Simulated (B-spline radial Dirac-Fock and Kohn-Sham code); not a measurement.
## Relativistic shifts of the levels of Pu⁴⁵⁺

System: Pu⁴⁵⁺, [Kr] 4d10 4f3.

Both columns are ΔSCF binding energies of the configuration average from a radial B-spline solver: non-relativistic Hartree-Fock with a point nucleus, and Dirac-Fock with a finite nucleus and the Coulomb interaction alone, averaged over the two j levels with weights 2j+1.

| shell | Hartree-Fock (eV) | Dirac-Fock (eV) | shift (eV) | shift (%) |
| --- | --- | --- | --- | --- |
| 1s | 107652.9 | 124602.7 | +16949.86 | +15.74 |
| 2s | 20536.5 | 25247.0 | +4710.50 | +22.94 |
| 2p | 19920.8 | 21561.3 | +1640.54 | +8.24 |
| 3s | 6701.3 | 7951.2 | +1249.89 | +18.65 |
| 3p | 6404.5 | 6898.4 | +493.89 | +7.71 |
| 3d | 5860.1 | 5850.8 | -9.29 | -0.16 |
| 4s | 2965.5 | 3369.6 | +404.10 | +13.63 |
| 4p | 2824.9 | 2991.6 | +166.79 | +5.90 |
| 4d | 2567.5 | 2578.9 | +11.42 | +0.44 |
| 4f | 2257.1 | 2230.7 | -26.36 | -1.17 |

Relativity binds 1s, 2s, 2p, 3s, 3p, 4s, 4p, 4d more strongly, among those listed most of all 2s in relative terms, and 3d, 4f more weakly, because the contracted s and p shells screen the nucleus better.

Values without a named source are computed, but for edge energies of neutral atoms, which are taken from tables.
